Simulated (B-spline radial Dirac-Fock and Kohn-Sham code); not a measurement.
# Np⁷⁺: M4-N67N67 lines in intermediate coupling

System: Np⁷⁺, configuration [Xe] 4f14 5d10 5f1 6s2 6p5.

These are calculated numbers from an atomic code on a B-spline grid; the model is multi-electron Dirac-Fock with separately optimised hole states, Breit and Lamb-shift corrections added in first order. The two-hole levels come from diagonalising the Coulomb interaction among the jj configurations; intensities are independent-particle Coulomb rates. Kinetic energies are from the vacuum level. The model has no electron correlation. Open outer shells are spectators and are not coupled to the holes.

```
kinetic energy (eV)  J  leading jj holes (weight)  leading LS term (weight)  intensity (%)
             2856.0  0                N6N6 (0.93)                ¹S0 (0.70)            0.8
             2868.3  2                N6N6 (0.92)                ¹D2 (0.48)            4.3
             2873.5  4                N6N6 (0.99)                ³H4 (0.66)           20.5
             2875.5  1                N6N7 (1.00)                ³P1 (1.00)            0.5
             2877.1  6                N6N7 (0.97)                ¹I6 (0.96)           50.9
             2878.8  2                N6N7 (0.88)                ³P2 (0.57)            1.0
             2881.4  0                N7N7 (0.93)                ³P0 (0.70)            0.0
             2883.8  3                N6N7 (1.00)                ³F3 (1.00)            2.6
             2884.2  4                N6N7 (0.99)                ³F4 (0.36)            7.4
             2886.0  5                N6N7 (1.00)                ³H5 (1.00)           11.1
             2890.0  2                N7N7 (0.95)                ¹D2 (0.52)            0.3
             2895.4  4                N7N7 (1.00)                ³F4 (0.60)            0.2
             2896.9  6                N7N7 (0.97)                ³H6 (0.96)            0.3
```

The strongest line, by its leading LS label ¹I6, lies at 2877.1 eV. The mean weight of the leading component is 0.96 in jj and 0.73 in LS coupling, so jj labels describe these levels better.
